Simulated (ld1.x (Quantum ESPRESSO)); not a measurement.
LDA (PZ) PAW dataset for Hg (Z = 80), scalar-relativistic all-electron reference.

```
Element                 : Hg
Generator               : ld1.x (Quantum ESPRESSO) 7.5
Type                    : PAW
Functional              : LDA (PZ)
Relativity              : scalar-relativistic
Frozen core             : [Kr] 4d10
Valence charge          : 34
Reference configuration : 4f14 5s2 5p6 5d10 6s2 6p0
Partial waves           : 5s (bound): rcut 1.35, rcutus 1.55 bohr; 6s (bound): rcut 1.35, rcutus 1.55 bohr; 5p (bound): rcut 1.85, rcutus 2.05 bohr; 6p (bound, empty): rcut 1.85, rcutus 2.05 bohr; 5d (bound): rcut 1.60, rcutus 2.20 bohr; 5d channel at 0.3 Ry: rcut 1.60, rcutus 2.20 bohr; 4f (bound): rcut 0.45, rcutus 0.60 bohr; 4f channel at -2.95 Ry: rcut 0.45, rcutus 0.60 bohr
Local potential         : all-electron potential smoothed inside 0.50 bohr (lloc = -1)
Core correction         : a·sin(br)/r model core, default radius (ld1.x builds one for every PAW set, though the input has nlcc=.false.)
Augmentation charge     : PSQ, inside the norm-conserving radii
```

All-electron outer shells of the reference configuration (LDA (PZ), scalar-relativistic, ld1.x):

```
shell  level (eV)  outermost node (bohr)  outermost maximum (bohr)
   4p     -576.15                   0.22                      0.39
   4d     -348.69                   0.20                      0.40
   5s     -118.56                   0.47                      0.82
   4f      -96.34                      –                      0.37
   5p      -66.76                   0.51                      0.92
   5d      -10.07                   0.55                      1.17
   6s       -7.13                   1.08                      2.21
   6p       -1.19                   1.27                      3.26
```

(1) Is a potential produced?

Results:

(1) No. ld1.x (Quantum ESPRESSO) 7.5 stopped with "compute_chi: chi too large beyond r_c": the function χ = (ε − T − V_loc)φ does not vanish beyond the cutoff radius.

The run behind this lasted 1.1 s of wall time on one thread (processor not recorded).
